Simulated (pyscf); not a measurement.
## Group migration: `[CH]1=[CH][CH2][SiH2][CH2]1` → `[CH2]=[CH][CH]1[CH2][SiH2]1`

Gas phase, singlet surface, charge 0. Bonds broken: C1–Si11. Bonds formed: C3–Si11. PySCF, gas phase, ωB97X-D3(BJ)/def2-SVP geometries.

Transition state (Å):

```xyz
13

C      1.4649     0.6056     0.5167
C      0.5221     0.2080     1.4774
C     -0.7571    -0.2181     1.0314
C     -0.8631    -0.3205    -0.4410
H      1.6140     0.0419    -0.4063
H      2.3255     1.1940     0.8491
H      0.6412     0.5106     2.5232
H     -1.5652    -0.4662     1.7233
H     -0.0903    -0.8861    -0.9764
H     -1.8739    -0.4949    -0.8260
Si    -0.5865     1.5356     0.0069
H     -0.1345     2.6942     0.8332
H     -1.8530     2.1342    -0.5820
```

One imaginary mode, 389i cm⁻¹; descent along it reached the two sides named.

```csv
bond,change,reactant side (Å),saddle,product side
C1–Si11,breaks,1.902,2.309,3.6
C3–Si11,forms,2.7,2.038,1.874
```

Electronic energies relative to the reactant's lowest minimum found (kcal/mol):

| level | barrier | reaction energy | reverse barrier |
|---|---|---|---|
| ωB97X-D3(BJ)/def2-TZVP | 62.7 | +36.0 | 26.8 |
| PBE/def2-TZVP | 52.8 | +31.1 | 21.7 |
| r²SCAN/def2-TZVP | 55.4 | +32.2 | 23.2 |
| B3LYP-D3(BJ)/def2-TZVP | 60.7 | +33.0 | 27.7 |
| PBE0-D3(BJ)/def2-TZVP | 57.1 | +34.1 | 23.0 |
| M06-2X/def2-TZVP | 56.6 | +32.0 | 24.6 |
| ωB97M-D3(BJ)/def2-TZVP | 59.7 | +34.0 | 25.7 |
| HF/def2-TZVP | 76.0 | +36.5 | 39.5 |

With ωB97M-D3(BJ)/def2-TZVP energies and thermal terms (ideal gas, 1 atm, RRHO with modes under 100 cm⁻¹ raised to 100, one conformer, R ln 2 added for the chiral saddle but not for the chiral product, so that ΔG of reaction is RT ln 2 too high for a racemic product), in kcal/mol:

| T (K) | ΔH‡ | ΔG‡ | ΔH | ΔG |
|---|---|---|---|---|
| 298 | 58.6 | 58.3 | +33.3 | +31.9 |
| 600 | 58.3 | 58.1 | +33.8 | +30.3 |
| 900 | 57.9 | 58.1 | +34.0 | +28.4 |
| 1200 | 57.4 | 58.2 | +34.1 | +26.6 |

At the saddle there is also a short C–Si contact that neither side keeps. This is the saddle that the search found; another between the same sides may lie lower.
